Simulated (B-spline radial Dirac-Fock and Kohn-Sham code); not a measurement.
# Db⁷⁺: non-radiative channels of the 3d5/2 vacancy

System: Db⁷⁺, 1s2 2s2 2p6 3s2 3p6 3d10 4s2 4p6 4d10 4f14 5s2 5p6 5d10 5f12 6s2 6p6 (tabulated as the ground configuration, which this calculation does not bear out).

These are calculated numbers from a radial B-spline solver; the model is independent-particle radiative and Coulomb Auger rates from relativistic LDA hole-state orbitals, with Dirac-Fock energies. Kinetic energies are configuration averages from the vacuum level; the two-hole energies are estimated from single-hole states.

```
transition  kinetic energy (eV)  width (meV)  share (%)
   M5-N1N5               1434.6          145        3.0
   M5-N2N5               1653.8          143        2.9
   M5-N3N5               2162.1          194        3.9
   M5-N4N5               2500.5          284        5.8
   M5-N5N5               2588.2          307        6.2
   M5-N4N7                    –          177        3.6
   M5-N5N6                    –          280        5.7
   M5-N5N7                    –          454        9.2
   M5-N6N7                    –          835       17.0
   M5-N7N7                    –          565       11.5
```

A dash stands for an energy that rests on an unreliable hole state.

The listed channels hold 69 % of the non-radiative rate. Summed by principal shells, of 4.92 eV in all: MNN 75.6 %, MNO 21.9 %, MOO 1.6 %, MNP 0.8 %.
